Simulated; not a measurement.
All values below come from an electronic-structure code with CAM-B3LYP-D3(BJ)/def2-SVPD // PBE0-D3(BJ)/def2-SVP. Isolated molecules, 0 K electronic values unless said otherwise.

Reference species: B12 (quasi-planar) (neutral, multiplicity 1).

```json
{
  "HOMO": "-8.41 eV",
  "LUMO": "-2.45 eV"
}
```

Changed species: B20 double ring.

Question: What does the change do to the HOMO and LUMO?

Answer: the HOMO rises by 1.44 eV, to -6.97 eV; the LUMO falls by 0.18 eV, to -2.63 eV.
